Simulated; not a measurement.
`NB(N)F` + `CC(C)[O][Hf]([OH])([OH])[F]` → `CC(C)OB(N)N` + `[OH][Hf]([OH])([F])[F]`  (redistribution)

Computed with an electronic-structure code on PBE0-D4/def2-TZVP structures; ΔE is electronic, products minus reactants. CCSD(T)/CBS is the MP2 limit (def2-TZVPP, def2-QZVPP) plus CCSD(T) − MP2 in def2-TZVPP, frozen cores. Functionals use def2-TZVPP. B3LYP here is the variant with VWN-RPA as its local correlation; programs differ in this. def2 core potentials past Kr. For Hf outer-core shells are correlated without core-valence functions, which leaves a few kJ/mol of doubt a bond. One conformer a species, not always the lowest.

`NB(N)F`:

Z-matrix (Å, degrees):
```
N
B 1 1.409
H 1 1.003 2 121.2
H 1 1.002 2 124.3 3 -180.0
N 2 1.409 1 124.8 3 -180.0
F 2 1.350 1 117.6 3 0.0
H 5 1.002 2 124.3 1 0.0
H 5 1.003 2 121.2 1 180.0
```

`CC(C)[O][Hf]([OH])([OH])[F]`:

```xyz
17

C     1.779   -0.788    0.860
C     0.814    0.381    0.906
C     1.300    1.560    0.084
O    -0.447   -0.025    0.453
Hf   -2.015   -0.697   -0.413
O    -3.105    0.757   -1.050
O    -1.516   -1.866   -1.859
F    -3.024   -1.708    0.880
H     1.403   -1.619    1.460
H     2.758   -0.498    1.248
H     1.903   -1.134   -0.170
H     0.701    0.704    1.950
H     0.576    2.377    0.121
H     2.256    1.928    0.462
H     1.433    1.263   -0.960
H    -3.448    1.619   -1.258
H    -1.368   -2.253   -2.714
```

`CC(C)OB(N)N`:

Cartesian coordinates in Å:
```
C -1.395 -0.423 -1.769
C -0.195 -0.081 -0.911
C 0.393 1.272 -1.269
O -0.614 -0.095 0.437
B 0.248 -0.323 1.490
N 1.629 -0.603 1.306
N -0.329 -0.263 2.784
H -2.180 0.324 -1.627
H -1.797 -1.399 -1.492
H -1.122 -0.444 -2.826
H 0.567 -0.859 -1.068
H 0.734 1.287 -2.307
H 1.240 1.514 -0.623
H -0.363 2.051 -1.142
H 2.067 -0.676 0.408
H 2.244 -0.820 2.068
H -1.304 -0.061 2.904
H 0.176 -0.401 3.637
```

`[OH][Hf]([OH])([F])[F]`:

Cartesian coordinates in Å:
```
O 0.398 0.970 -1.330
Hf -0.465 -0.068 0.023
O 0.782 -0.798 1.273
F -1.714 1.040 0.960
F -1.428 -1.500 -0.807
H 0.934 1.457 -1.946
H 1.492 -1.102 1.828
```

```tsv
level	ΔE (kcal/mol)	difference from CCSD(T)/CBS
LDA (SPW92)	-3.5	-1.6
r2SCAN0-D4	-2.6	-0.7
ωB97M-V	-3.0	-1.1
BLYP	-1.7	0.2
r2SCAN	-2.8	-0.9
B3LYP	-1.6	0.3
BHLYP	-1.4	0.5
SCS-MP2/def2-TZVPP	-0.9	1.0
CCSD(T)/def2-TZVPP	-1.2	0.7
HF/def2-QZVPP	-0.5	1.4
CCSD(T)/CBS	-1.9	0
```

Largest T1 diagnostic among the species: 0.016.

In def2-TZVPP, CCSD(T) changes the Hartree–Fock value by −0.9 kcal/mol (the triples alone add −0.2 kcal/mol) and MP2 changes it by −0.7 kcal/mol. At CCSD(T), def2-SVP lies +1.1 kcal/mol from the extrapolated value and def2-TZVPP +0.7 kcal/mol. Leaving LDA and LC-ωPBE aside and taking each functional with its dispersion term where it has one, the values, not all of them listed here, spread over 2.8 kcal/mol, from revPBE-D4 to B2PLYP. LDA lies −0.7 kcal/mol from PBE without D4.

CCSD(T)/CBS has its own doubt, a few kJ/mol and more with outer-core shells, so smaller differences from it don't rank the levels.

Wall-clock times of runs on species here (7 to 18 atoms): revPBE-D4/def2-TZVPP single point (4 runs), 1.2 to 10 s each on 2 to 4 threads, plus one NVIDIA H100 GPU for 2 of the runs; PBE0-D4/def2-TZVPP single point (4 runs), 1.6 to 10 s each on 2 to 4 threads, plus one NVIDIA H100 GPU for 2 of the runs; CCSD(T)/def2-SVP single point (4 runs), 1.8 to 9.5 s each on 2 to 4 threads, plus one NVIDIA H100 GPU for 2 of the runs; wB97M-V/def2-TZVPP single point (4 runs), 5 to 14 s each on 2 to 4 threads, plus one NVIDIA H100 GPU for 2 of the runs; CCSD(T)/def2-TZVPP single point (4 runs), 21 s to 2.5 min each on 2 to 4 threads, plus one NVIDIA H100 GPU for 2 of the runs; PBE0-D4/def2-TZVP vibrational analysis (2 runs), 55 to 91 s each on 2 to 4 threads. They ran on AMD EPYC 7R13 or Arm Neoverse V1 (where recorded). Some hosts and some GPUs were shared, so the times are rough. The program was a development build.
